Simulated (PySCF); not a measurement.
## Dipole moment and polarisability of `C[C@@H](F)OC(=S)CC(F)(F)F`

Compound: C5H6F4OS.
Structure used (PBE0-D3(BJ)/def2-SVP), in Å, numbered top down from 1:
```xyz
17
C5H6F4OS angstrom
C      2.6864    0.3709    0.1975
C      1.6059   -0.6304    0.4762
F      1.4308   -0.7811    1.8119
O      0.4054   -0.1239   -0.0696
C     -0.6364   -0.9291   -0.2803
S     -0.6794   -2.5366   -0.0379
C     -1.7907   -0.1354   -0.8293
C     -2.2670    0.9924    0.0653
F     -2.5550    0.5523    1.2906
F     -3.3785    1.5288   -0.4480
F     -1.3697    1.9690    0.1825
H      2.8460    0.4703   -0.8847
H      3.6220    0.0418    0.6691
H      2.3976    1.3478    0.6095
H      1.7897   -1.6286    0.0456
H     -2.6380   -0.8081   -1.0007
H     -1.4938    0.3162   -1.7892
```

Level: CAM-B3LYP/def2-SVPD (PySCF), static field, nuclei fixed, core orbitals frozen in the response. The polarisability tensor in these axes (au):

```
x    94.27   3.20   5.20
y     3.20 100.03  -1.72
z     5.20  -1.72  72.77
```

Diagonalise the tensor; give its mean and Δα, where Δα² is half the sum of the squared differences of the eigenvalues.

Principal values 71.38, 94.22 and 101.47 au; mean 89.02 au = 13.19 Å³ = 14.68 × 10⁻⁴⁰ C²·m²/J; Δα = 27.20 au (31 % of the mean).

What is the dipole moment, and where does it point?

(2.18, 0.39, -2.65) D, 3.46 D in size, pointing from the negative to the positive side. Measured along this direction, the outermost atoms are F9 at the negative end and H12 at the positive end.

Orientational against electronic polarisability at 500 K (dilute gas, rigid molecules)?

In Gaussian units μ²/3kT = 57.69 Å³ against 13.19 Å³, a ratio of 4.37; the Debye molar polarisation (4π/3)N_A(α + μ²/3kT) is 178.8 cm³/mol, leaving out the vibrational part.

Find the Langevin capture rate constant for O2+ (31.990 u) meeting this molecule (190.008 u), k = 2.342 × 10⁻⁹ cm³/s × √(α in Å³ / reduced mass in u).

The reduced mass is 27.38 u, so k = 1.63 × 10⁻⁹ cm³/s. The formula leaves out the permanent dipole, which adds to the capture rate.

Rayleigh depolarisation ratio (linearly polarised light, static tensor)?

ρ = 3Δα²/(45ᾱ² + 4Δα²) = 2219.2/(356635 + 2959.0) = 0.00617.

In TDDFT the mean static polarisability is Σ f/ω² over all singlet excitations (ω in hartree). How much of it do the 10 lowest give? Their energies (eV) and oscillator strengths: 3.21, 0.0002; 5.62, 0.2133; 6.50, 0.0008; 6.71, 0.0790; 7.05, 0.0084; 7.53, 0.0269; 7.78, 0.0313; 7.80, 0.0136; 7.95, 0.0084; 8.07, 0.0281.

They add up to 7.78 au, 8.7 % of the 89.02 au; the largest single term is 5.01 au, from the state at 5.62 eV. Terms in order: 0.01, 5.01, 0.01, 1.30, 0.13, 0.35, 0.38, 0.17, 0.10, 0.32 au. Higher excitations give the rest. The strengths listed sum to 0.410.

Molar refractivity from α?

Lorentz–Lorenz: R = (4π/3)N_A α = 2.5225 cm³/(mol·Å³) × 13.19 Å³ = 33.3 cm³/mol, in the limit of long wavelengths.

One conformer (not necessarily the lowest) at the PBE0-D3(BJ)/def2-SVP geometry, without solvent, vibrations or thermal averaging.

The TDDFT CAM-B3LYP/def2-SVPD run behind this (17 atoms in its input) took 64 s (wall time) on 2 threads of Intel Xeon Platinum 8488C, with a peak memory of 1.9 GiB. The host was shared with other jobs, which can slow a run.
